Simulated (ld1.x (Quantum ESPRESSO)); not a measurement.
## An all-electron radial function and its pseudo partner (Pu (Z = 94))

Columns: radius, all-electron u(r) and pseudo u(r) of the 5f shell (level -1.97 eV) of plutonium in the configuration [Xe] 4f14 5d10 5f6 6s2 6p6 6d0 7s2 7p0; PBE, scalar-relativistic, TM scheme, ld1.x (Quantum ESPRESSO) 7.5.

```tsv
r (bohr)	all-electron	pseudo
0.135	0.2907	-0.0046
0.270	0.4089	-0.0614
0.405	0.0446	-0.2314
0.540	-0.3767	-0.4854
0.675	-0.6747	-0.7170
0.810	-0.8334	-0.8525
0.945	-0.8899	-0.8962
1.080	-0.8834	-0.8841
1.215	-0.8426	-0.8426
1.350	-0.7853	-0.7853
1.485	-0.7216	-0.7216
1.620	-0.6574	-0.6574
1.755	-0.5958	-0.5958
1.890	-0.5384	-0.5384
2.025	-0.4859	-0.4859
2.160	-0.4385	-0.4385
2.295	-0.3959	-0.3959
2.430	-0.3579	-0.3579
2.565	-0.3240	-0.3240
2.700	-0.2938	-0.2938
2.835	-0.2670	-0.2670
2.970	-0.2432	-0.2432
3.105	-0.2219	-0.2219
3.240	-0.2029	-0.2029
3.375	-0.1860	-0.1860
3.510	-0.1707	-0.1707
```

Problem. How many radial nodes do the two functions have?

Solution. The all-electron 5f function has n − l − 1 = 1; the pseudo-wave has 0, since the states of the same l below it are removed with the core.

Problem. At about which radius was the pseudo-wave matched?

Solution. 1.25 bohr, where the columns begin to agree (steps of 0.14 bohr).

Problem. Where does each function peak?

Solution. Outermost all-electron maximum near 0.94 bohr, pseudo maximum near 0.94 bohr (to the table’s step).

Problem. Is the pseudo-wave norm-conserving?

Solution. Yes: the TM scheme keeps the norm inside the radius equal to the all-electron one, which fixes the energy derivative of the logarithmic derivative at the level.

Run time: the calculation behind this took 3 s of wall time on one thread (processor not recorded).
